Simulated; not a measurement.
CH$_{3}$BO, charge -1, doublet, geometry from GFN2-xTB (a state made from the parent by changing its charge; the spin is typed, not shown lowest) (a gas-phase anion, which may not be bound at this level); SC-NEVPT2/cc-pVDZ, CASSCF(5,7).

Input for the program:
Input:
```yaml
crystal:
  periodic: [false, false, false]
  atoms:
    - {symbol: B, position_ang: [-1.25635812, -0.06009018, -0.39546175]}
    - {symbol: H, position_ang: [-1.87140690, -0.51531745, 0.55406154]}
    - {symbol: H, position_ang: [-1.83184128, 0.92896609, -0.82039325]}
    - {symbol: H, position_ang: [-1.13377855, -0.90133918, -1.27489991]}
    - {symbol: O, position_ang: [1.26594121, -0.17106834, 0.27694190]}
    - {symbol: C, position_ang: [0.16521460, 0.35944804, 0.21716753]}
basis:
  gaussian:
    orbitals: cc-pVDZ
total_charge: -1
correlation: {method: sc_nevpt2, electrons: all, active_space: {window: {electrons: 5, orbitals: 7}}}
magnetization: {spin_polarized: false, initial_magnetization: 1}
```

Output, abridged:

```
Functional definition: HF
521 factors; integrals over basis functions are off by at most 7.3e-4 eV
mean field evaluation 1: about -3783.5915 eV, gradient 2.3e1 eV
mean field evaluation 2: about -3783.5943 eV, gradient 2.3e1 eV
mean field evaluation 4: about -3785.6970 eV, gradient 2.3e0 eV
mean field evaluation 8: about -3785.7366 eV, gradient 2.0e-1 eV
mean field evaluation 16: about -3784.8972 eV, gradient 4.9e0 eV
mean field -3785.73744845 eV, -139.1232851654 hartree, gradient 2.8e-6 eV, S^2 0.750000; 2 other end points of the search recorded, 0 dependent functions left out
reference -3785.73744845 eV, -139.1232851654 hartree; 12, 11 occupied and 45, 46 virtual orbitals, 521 factors
state -3787.83651812 eV, -139.2004245532 hartree
state -3787.83651812 eV, -139.2004245532 hartree; corrected -3796.59443356 eV, -139.5222720091 hartree
state -3786.88633802 eV, -139.1655060787 hartree
state -3786.88633802 eV, -139.1655060787 hartree; corrected -3797.00402298 eV, -139.5373241429 hartree
state -3786.88633802 eV, -139.1655060787 hartree; corrected -3797.00402298 eV, -139.5373241429 hartree
the orbitals are reached from a further start. From the first start the search ends at -3787.83651738 eV, -139.2004245261 hartree
WARN: the results are in doubt because another end's mean lies 0.950 eV lower, and its corrected mean 0.410 eV higher
Total energy: -3797.00402298 eV, -139.5373241429 hartree
In doubt: another end's mean lies 0.950 eV lower, and its corrected mean 0.410 eV higher
```
